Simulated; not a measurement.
C₃H₆Si, SMILES `C#CC[SiH3]` from Hartree–Fock to CCSD(T)

Cartesian coordinates in Å:
```
C -2.307 -0.510 0.215
C -1.302 0.117 0.016
C -0.057 0.816 -0.210
Si 1.420 -0.340 0.038
H -3.207 -1.052 0.388
H -0.021 1.220 -1.227
H 0.040 1.664 0.476
H 1.336 -1.472 -0.918
H 1.420 -0.860 1.428
H 2.678 0.417 -0.205
```

Total charge 0; spin multiplicity 1. Geometry: relaxed with PBE0-D4/def2-TZVP. Frozen core, restricted reference. CBS rows extrapolate triple and quadruple zeta; past MP2 they add the triple-zeta difference.

| basis | HF (Eh) | MP2 corr. |
| --- | --- | --- |
| def2-SVP | -405.78436 | -0.49426 |
| def2-TZVPP | -406.01804 | -0.60306 |
| def2-QZVPP | -406.03215 | -0.64243 |

Question: Estimate the CCSD correlation energy and the (T) correction in each basis where they were run (hartree).

Answer: 
```
     basis  CCSD corr.       (T)
  def2-SVP    -0.54098  -0.01940
def2-TZVPP    -0.64274  -0.02894
 CBS(def2)    -0.71127     as TZ
```

Wall-clock times of runs on this molecule (10 atoms): PBE0-D4/def2-SVP single point, 1 s; CCSD(T)/def2-SVP single point, 2.6 s; PBE0-D4/def2-TZVP relaxation, 17 s; PBE0-D4/def2-TZVP vibrational analysis, 1.9 min. They ran on 2 threads of AMD EPYC 9R14. The hosts were shared, and the program was a development build.
